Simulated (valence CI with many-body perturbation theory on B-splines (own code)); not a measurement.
# Md86+: electric-dipole lines

Method: configuration interaction combined with many-body perturbation theory (CI+MBPT): five valence electrons over a frozen Dirac-Fock core [Ne], radial functions for each j: 11 s, 11 p, 10 d, 8 f, 5 g, 2 h, with the one-electron correlation potential Σ1 (screened to all orders), the two-electron term Σ2, the three-electron term Σ3, Breit, model QED; selected single and double excitations, second order for the rest, scaled by the run's own slope (own B-spline code, finite nucleus).

No measured spectrum was set against this ion. As an estimate, large intervals hold to a few tenths of a per cent, small ones and those within an open d or f shell to about a per cent. Among the levels kept, up to 3500 cm⁻¹ of a level comes from second order outside the variational space, and about a tenth of that is noise between levels of different J, which matters for small intervals.

Lines 51 to 100 of 596 in falling wavelength, among levels below 4571.4 eV, chosen from the strongest by gf and those to the six lowest levels. Wavelengths and rates use the calculated energies. Electric multipoles are in the length gauge, E1 and E2 with the static RPA response of the core. Weak lines are less certain than strong ones. Lines between different terms over intervals too small for the method are left out, as are lines whose strength nearly cancels. The highest levels of a list are the least certain.

Levels are named by their leading jj configuration (3d3/2^4 stands for four electrons in 3d with j = 3/2), which in mixed levels can hold well under half, so a name can repeat and another be missing. Letters in brackets count levels of one name in rising energy.

```tsv
λ vac (nm)	Upper	Lower	A (s⁻¹)	log gf	Branch %
3.803	(3s^2 3p1/2 3p3/2 3d3/2) J=3/2 [a]	(3s^2 3p1/2 3p3/2^2) J=3/2	3.86e+10	-1.47	0.7
3.790	(3s 3p1/2^2 3d5/2^2) J=7/2	(3s^2 3p1/2 3d5/2^2) J=7/2	3.82e+10	-1.18	1.2
3.783	(3s 3p1/2 3p3/2^2 3d3/2) J=3/2 [b]	(3s 3p1/2 3p3/2^3) J=5/2	1.03e+11	-1.05	0.4
3.780	(3s 3p1/2 3p3/2^2 3d5/2) J=7/2 [c]	(3s^2 3p3/2^2 3d5/2) J=9/2	6.75e+10	-0.94	0.3
3.774	(3p1/2^2 3p3/2^2 3d3/2) J=5/2	(3s 3p1/2 3p3/2^2 3d3/2) J=7/2 [b]	6.75e+10	-1.06	0.1
3.749	(3s 3p1/2^2 3d3/2 3d5/2) J=5/2 [b]	(3s^2 3p1/2 3d3/2 3d5/2) J=7/2 [a]	4.56e+10	-1.24	2.6
3.726	(3s 3p1/2^2 3d3/2^2) J=5/2	(3s 3p1/2^2 3p3/2 3d3/2) J=3/2 [b]	5.01e+10	-1.20	22.3
3.721	(3s 3p1/2^2 3d3/2 3d5/2) J=3/2 [b]	(3s^2 3p1/2 3d3/2 3d5/2) J=5/2 [b]	7.26e+10	-1.22	4.1
3.720	(3s^2 3p1/2 3p3/2 3d3/2) J=3/2 [b]	(3s^2 3p1/2 3p3/2^2) J=5/2	7.83e+10	-1.19	1.3
3.717	(3s 3p1/2^2 3p3/2 3d5/2) J=7/2 [b]	(3s^2 3p1/2 3p3/2 3d5/2) J=9/2	8.81e+10	-0.84	0.6
3.710	(3s 3p1/2 3p3/2^2 3d5/2) J=5/2 [c]	(3s^2 3p3/2^2 3d5/2) J=7/2	5.94e+10	-1.13	0.2
3.709	(3s 3p1/2 3p3/2^2 3d3/2) J=5/2 [e]	(3s^2 3p3/2^2 3d3/2) J=7/2	8.62e+10	-0.97	0.1
3.675	(3s 3p1/2 3p3/2 3d3/2^2) J=5/2 [e]	(3s^2 3p3/2 3d3/2^2) J=7/2	7.63e+10	-1.03	0.1
3.668	(3s^2 3p1/2 3p3/2 3d3/2) J=5/2 [a]	(3s^2 3p1/2 3p3/2^2) J=3/2	1.46e+09	-2.75	3.6
3.655	(3s^2 3p1/2 3p3/2 3d3/2) J=7/2	(3s^2 3p1/2 3p3/2^2) J=5/2	5.90e+09	-2.02	73.4
3.623	(3p1/2^2 3p3/2^2 3d3/2) J=1/2	(3s 3p1/2 3p3/2^2 3d3/2) J=3/2 [b]	1.51e+11	-1.23	0.5
3.620	(3p1/2^2 3p3/2^2 3d3/2) J=7/2	(3s 3p1/2 3p3/2^2 3d3/2) J=9/2	1.65e+11	-0.59	0.5
3.596	(3s^2 3p1/2^2 3d3/2) J=3/2	(3s^2 3p1/2^2 3p3/2) J=3/2	2.72e+10	-1.68	100.0
3.582	(3s^2 3p1/2 3p3/2 3d3/2) J=1/2 [a]	(3s^2 3p1/2 3p3/2^2) J=3/2	1.41e+10	-2.26	1.3
3.555	(3s^2 3p1/2 3p3/2 3d3/2) J=3/2 [b]	(3s^2 3p1/2 3p3/2^2) J=3/2	4.71e+08	-3.45	0.0
3.532	(3s 3p1/2^2 3p3/2 3d5/2) J=7/2 [b]	(3s^2 3p1/2 3p3/2 3d5/2) J=7/2 [a]	4.00e+10	-1.22	0.3
3.324	(3p1/2^2 3p3/2^2 3d3/2) J=5/2	(3s 3p1/2 3p3/2^2 3d3/2) J=7/2 [a]	7.69e+10	-1.12	0.2
3.196	(3s^2 3p1/2 3p3/2 3d3/2) J=1/2 [b]	(3s^2 3p1/2 3p3/2^2) J=1/2	8.07e+09	-2.61	0.0
3.185	(3s^2 3p1/2 3p3/2 3d3/2) J=5/2 [b]	(3s^2 3p1/2 3p3/2^2) J=5/2	7.89e+09	-2.14	0.0
3.140	(3s^2 3p1/2 3p3/2 3d3/2) J=3/2 [c]	(3s^2 3p1/2 3p3/2^2) J=1/2	3.46e+09	-2.69	0.0
3.063	(3s^2 3p1/2 3p3/2 3d3/2) J=5/2 [b]	(3s^2 3p1/2 3p3/2^2) J=3/2	1.68e+09	-2.85	0.0
2.961	(3s^2 3p1/2 3p3/2 3d3/2) J=3/2 [c]	(3s^2 3p1/2 3p3/2^2) J=5/2	1.65e+10	-2.06	0.0
2.902	(3s^2 3p1/2 3p3/2 3d3/2) J=1/2 [b]	(3s^2 3p1/2 3p3/2^2) J=3/2	1.88e+10	-2.32	0.0
2.856	(3s^2 3p1/2 3p3/2 3d3/2) J=3/2 [c]	(3s^2 3p1/2 3p3/2^2) J=3/2	2.00e+09	-3.01	0.0
2.027	(3s 3p1/2^2 3d5/2^2) J=7/2	(3s^2 3p1/2 3d3/2 3d5/2) J=5/2 [c]	3.16e+11	-0.81	10.2
1.878	(3s^2 3p1/2 3p3/2 3d5/2) J=3/2 [a]	(3s^2 3p1/2 3p3/2^2) J=1/2	9.83e+09	-2.68	0.7
1.874	(3s 3p1/2^2 3d5/2^2) J=9/2	(3s^2 3p1/2 3d3/2 3d5/2) J=7/2 [a]	1.23e+11	-1.19	4.1
1.869	(3s^2 3p1/2 3p3/2 3d5/2) J=7/2 [a]	(3s^2 3p1/2 3p3/2^2) J=5/2	5.07e+09	-2.67	17.8
1.858	(3s 3p1/2^2 3d3/2 3d5/2) J=7/2 [b]	(3s 3p1/2^2 3p3/2 3d3/2) J=5/2 [b]	7.13e+11	-0.53	40.6
1.832	(3s 3p1/2^2 3d5/2^2) J=5/2	(3s 3p1/2^2 3p3/2 3d5/2) J=3/2 [b]	4.35e+11	-0.88	13.0
1.828	(3s^2 3p3/2^2 3d5/2) J=1/2	(3s^2 3p3/2^3) J=3/2	7.05e+11	-1.15	73.0
1.827	(3s 3p1/2^2 3d5/2^2) J=9/2	(3s 3p1/2^2 3p3/2 3d5/2) J=7/2 [b]	3.28e+11	-0.78	11.0
1.824	(3s^2 3p1/2 3d5/2^2) J=3/2	(3s^2 3p1/2 3p3/2 3d5/2) J=1/2	7.61e+11	-0.82	19.9
1.814	(3s 3p1/2^2 3d5/2^2) J=7/2	(3s^2 3p1/2 3d3/2 3d5/2) J=5/2 [b]	8.21e+11	-0.49	26.4
1.812	(3s^2 3p1/2 3p3/2 3d5/2) J=3/2 [a]	(3s^2 3p1/2 3p3/2^2) J=5/2	1.17e+11	-1.64	8.8
1.808	(3s 3p1/2 3p3/2^2 3d5/2) J=7/2 [b]	(3s 3p1/2 3p3/2^3) J=5/2	1.50e+11	-1.23	1.1
1.808	(3s^2 3p1/2 3d5/2^2) J=9/2	(3s^2 3p1/2 3p3/2 3d5/2) J=7/2 [b]	2.16e+12	0.03	71.6
1.807	(3s^2 3p1/2 3d5/2^2) J=7/2	(3s^2 3p1/2 3p3/2 3d5/2) J=5/2 [b]	2.29e+12	-0.05	63.7
1.806	(3s^2 3p1/2 3d5/2^2) J=5/2	(3s^2 3p1/2 3p3/2 3d5/2) J=3/2 [b]	8.61e+11	-0.60	24.7
1.805	(3s 3p1/2 3p3/2^2 3d5/2) J=1/2 [a]	(3s 3p1/2 3p3/2^3) J=3/2 [a]	6.17e+11	-1.22	5.0
1.805	(3s^2 3p3/2 3d3/2 3d5/2) J=3/2 [a]	(3s^2 3p3/2^2 3d3/2) J=1/2	4.46e+11	-1.06	0.5
1.800	(3s^2 3p3/2 3d3/2 3d5/2) J=9/2 [a]	(3s^2 3p3/2^2 3d3/2) J=7/2	2.84e+11	-0.86	0.4
1.799	(3s^2 3p1/2 3p3/2 3d5/2) J=5/2 [a]	(3s^2 3p1/2 3p3/2^2) J=5/2	7.01e+11	-0.69	62.4
1.793	(3s 3p1/2^2 3p3/2 3d5/2) J=3/2 [a]	(3s^2 3p1/2 3p3/2 3d3/2) J=3/2 [a]	4.40e+11	-1.07	10.6
1.791	(3s^2 3p1/2 3d3/2 3d5/2) J=7/2 [a]	(3s^2 3p1/2 3p3/2 3d3/2) J=7/2	3.39e+11	-0.88	10.5
```

Timing: the run behind this took 2.5 min of wall time on one thread of Arm Neoverse V1. The host was shared with other jobs, which can slow a run.
